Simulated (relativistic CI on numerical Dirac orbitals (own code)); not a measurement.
Radial Dirac CI calculation of Ni.

Command:

```sh
python run_levels.py task.json out
```

Input:

```
atom Ni  Z=28  charge=0  electrons=28
nucleus A=58  rms_radius_fm=3.7757
hamiltonian dirac-coulomb  breit=off  qed=on  c_scale=1
orbitals kli  potential=per-configuration
slater_scale 1
correlation none
mixing on
grid step=0.0125 r_max=149
scf mixing=0.4 start=green max_iterations=150 tolerance=1e-05 node_fill=0.5
configurations
  [Ar] 3d8 4s2
  [Ar] 3d9 4s
  [Ar] 3d10
end
```

Output:

```
SCF 1: [Ar] 3d8 4s2
 iter      energy (Ha)   residual   last orbital (Ha)
    1     -1517.491485   1.02e+00     -0.45270
    2     -1519.157514   2.15e-01     -0.30235
    3     -1519.257519   1.28e-01     -0.29038
    4     -1519.239216   2.63e-02     -0.26575
    5     -1519.253077   3.11e-03     -0.26800
    6     -1519.252080   1.61e-04     -0.26822
    7     -1519.252088   6.47e-05     -0.26822
    8     -1519.252151   9.81e-05     -0.26819
    9     -1519.252120   1.05e-05     -0.26817
   10     -1519.252116   2.03e-06     -0.26817
SCF 2: [Ar] 3d9 4s
 iter      energy (Ha)   residual   last orbital (Ha)
    1     -1516.468341   1.27e+00     -0.45270
    2     -1518.854695   3.08e-01     -0.27503
    3     -1519.263088   1.89e-01     -0.31397
    4     -1519.255446   9.06e-02     -0.28533
    5     -1519.270514   9.95e-02     -0.26091
    6     -1519.236512   2.97e-03     -0.23833
    7     -1519.235417   2.95e-03     -0.23762
    8     -1519.237282   1.56e-03     -0.23576
    9     -1519.237937   5.92e-04     -0.23361
   10     -1519.237759   9.24e-05     -0.23316
   11     -1519.237766   1.49e-04     -0.23305
   12     -1519.237819   1.51e-05     -0.23307
   13     -1519.237825   3.22e-06     -0.23308
SCF 3: [Ar] 3d10
 iter      energy (Ha)   residual   last orbital (Ha)
    1     -1514.963376   1.44e+00     -1.16271
    2     -1517.829467   5.10e-01     -0.14551
    3     -1519.005564   3.84e-01     -0.39710
    4     -1519.093878   6.86e-02     -0.24386
    5     -1519.097527   1.64e-02     -0.21456
    6     -1519.069034   3.18e-02     -0.20476
    7     -1519.097249   2.11e-02     -0.22086
    8     -1519.091959   9.63e-03     -0.21753
    9     -1519.092017   9.76e-03     -0.21758
   10     -1519.087240   4.48e-04     -0.21409
   11     -1519.087904   9.57e-04     -0.21460
   12     -1519.087291   3.39e-04     -0.21414
   13     -1519.087443   1.30e-05     -0.21426
   14     -1519.087452   5.87e-06     -0.21427
orbital energies (Ha): 2p1/2 -31.1102  2p3/2 -30.4754  3s -4.1487  3p1/2 -2.7356  3p3/2 -2.6569  3d3/2 -0.3874  3d5/2 -0.3791  4s -0.2682
configuration averages (Ha): Dirac-Coulomb, Breit, QED
  3d8 4s2                      -1519.252116    0.000000    0.403369
  3d9 4s                       -1519.237825    0.000000    0.403168
  3d10                         -1519.087452    0.000000    0.403013
levels: no., configuration, term, J, E (cm-1), weight
   1 3d8 4s2                3F   4                0.0  1.00
   2 3d8 4s2                3F   3             1535.0  1.00
   3 3d8 4s2                3F   2             2565.7  0.99
   4 3d9 4s                 3D   3            13803.7  1.00
   5 3d9 4s                 3D   2            14546.3  0.70
   6 3d8 4s2                1D   2            15391.8  0.59
   7 3d9 4s                 3D   1            15661.3  1.00
   8 3d8 4s2                3P   2            19181.2  0.72
   9 3d8 4s2                3P   1            19962.9  1.00
  10 3d8 4s2                3P   0            20258.3  1.00
  11 3d9 4s                 1D   2            20296.8  0.54
  12 3d8 4s2                1G   4            24881.5  1.00
  13 3d10                   1S   0            45913.8  0.84
  14 3d8 4s2                1S   0            62374.2  0.83
lowest total energy -1518.905959 Ha
end: converged
```

Against the reference input this run has: SCF tolerance 1e-05, node fill of the KLI weights 0.5, Breit term off. The reference run ends at -1518.340064 Ha with Breit and QED terms.

With so few configurations and no correlation, terms lie too far apart (by 10 to 50 % or more near neutrality), their order can be wrong, and levels of other configurations are missing. Terms and fine structure of an open d or f shell near neutrality can be off by tens of per cent either way.
